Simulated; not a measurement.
Cost and result for the atomization energy of C₆H₁₆Cl₂N₂Sn (`CC[N](C)[Sn]([Cl])([Cl])[N](C)CC`) (27 atoms, 26 bonds).

```xyz
27

C     1.978    0.315    1.224
C     0.938    0.798    2.211
N    -0.414    0.790    1.677
C    -1.366    1.387    2.593
Sn   -1.004   -0.841    0.666
Cl   -0.368   -2.847    1.668
Cl   -3.341   -0.823    0.654
N    -0.268   -0.897   -1.189
C    -0.507   -2.098   -1.964
C    -0.372    0.341   -1.948
C     0.787    0.531   -2.911
H     1.840   -0.738    0.959
H     1.949    0.903    0.304
H     2.975    0.404    1.659
H     1.007    0.211    3.141
H     1.162    1.837    2.488
H    -1.107    2.442    2.740
H    -2.377    1.345    2.187
H    -1.374    0.905    3.582
H    -0.469   -2.979   -1.321
H    -1.481   -2.088   -2.477
H     0.271   -2.223   -2.724
H    -1.322    0.384   -2.505
H    -0.384    1.180   -1.244
H     0.807   -0.241   -3.682
H     0.701    1.497   -3.415
H     1.739    0.502   -2.375
```

Total charge 0; spin multiplicity 1. Correlated methods include outer-core shells of Sn, which these sets cover unevenly. Sn: def2 effective core potential. The geometry is a stationary point of PBE0-D4/def2-TZVP. It is one conformer, not always the lowest. Program: an electronic-structure code. All runs use 11 threads of an AMD EPYC 7R13 on a shared host and a whole NVIDIA H100 80 GB. Times are those of one run each, without the atoms' runs, and a repeat can differ threefold. Electronic energies, without spin–orbit coupling; frozen cores. CCSD(T)/CBS adds CCSD(T) − MP2 in def2-TZVPP to the MP2 limit, and its time is that of the two runs behind it. T1 = 0.012. With those shells the extrapolation isn't a true limit. B3LYP takes the VWN-RPA correlation (the form of Gaussian; ORCA's B3LYP/G).

CCSD(T)/CBS is a level of theory with its own doubt, some kJ/mol a heavy atom from the limit and from the frozen cores, so smaller differences don't rank the functionals.

```json
{"level": "BHLYP-D4/def2-TZVPP", "functions": "606", "wall time": "6.5 s"}
{"level": "PBE0-D4/def2-TZVPP", "functions": "606", "wall time": "7 s"}
{"level": "B97M-V/def2-TZVPP", "functions": "606", "wall time": "7 s"}
{"level": "CAM-B3LYP-D4/def2-TZVPP", "functions": "606", "wall time": "8.5 s"}
{"level": "BLYP-D4/def2-TZVPP", "functions": "606", "wall time": "8.5 s"}
{"level": "r2SCAN-D4/def2-TZVPP (with forces)", "functions": "606", "wall time": "8.5 s"}
{"level": "PBE-D4/def2-TZVPP (with forces)", "functions": "606", "wall time": "9 s"}
{"level": "MP2/def2-QZVPP", "functions": "1158", "wall time": "9 s"}
{"level": "B3LYP-D4/def2-TZVPP (with forces)", "functions": "606", "wall time": "11 s"}
{"level": "B2PLYP/def2-TZVPP", "functions": "606", "wall time": "11 s"}
{"level": "CCSD(T)/def2-SVP", "functions": "254", "wall time": "13 s"}
{"level": "CCSD(T)/def2-TZVPP", "functions": "606", "wall time": "100 s"}
{"level": "CCSD(T)/CBS(def2)", "functions": "–", "wall time": "110 s"}
```

Q: What atomization energy does each give, and how far from CCSD(T)/CBS? (Best estimate.)

A: The calculation gave: 
| level | atomization (kcal/mol) | difference from CCSD(T)/CBS | per bond |
| --- | --- | --- | --- |
| BHLYP-D4/def2-TZVPP | 2338.4 | -67.6 | -2.6 |
| PBE0-D4/def2-TZVPP | 2413.8 | 7.8 | 0.3 |
| B97M-V/def2-TZVPP | 2408.8 | 2.8 | 0.1 |
| CAM-B3LYP-D4/def2-TZVPP | 2409.1 | 3.1 | 0.1 |
| BLYP-D4/def2-TZVPP | 2392.8 | -13.2 | -0.5 |
| r2SCAN-D4/def2-TZVPP (with forces) | 2401.1 | -4.9 | -0.2 |
| PBE-D4/def2-TZVPP (with forces) | 2450.8 | 44.8 | 1.7 |
| MP2/def2-QZVPP | 2409.4 | 3.4 | 0.1 |
| B3LYP-D4/def2-TZVPP (with forces) | 2400.1 | -5.9 | -0.2 |
| B2PLYP/def2-TZVPP | 2368.4 | -37.6 | -1.4 |
| CCSD(T)/def2-SVP | 2279.2 | -126.8 | -4.9 |
| CCSD(T)/def2-TZVPP | 2341.0 | -65.0 | -2.5 |
| CCSD(T)/CBS(def2) | 2406.0 | 0.0 | 0.0 |

Leaving LDA and LC-ωPBE aside and taking each functional with its dispersion term where it has one, the values spread over 112.4 kcal/mol, from BHLYP-D4 to PBE-D4. LDA lies +317.3 kcal/mol from PBE without D4, its usual overbinding. At CCSD(T), def2-SVP lies −126.8 kcal/mol from the extrapolated value and def2-TZVPP −64.9 kcal/mol: correlation converges slowly with the basis, and small sets miss more of it in the bonded molecule than in its fragments. From BLYP to BHLYP (50 % exact exchange), in def2-TZVPP and without D4, the atomization energy moves by −37.6 kcal/mol: exact exchange takes away binding that semilocal exchange gives to molecules.

Spin–orbit coupling would lower the free Sn atoms strongly, and the atomization energy with them, by more than many differences here. For some Ge, Se and Sn compounds the MP2-based and the directly extrapolated limit differ by 10 to 25 kJ/mol.
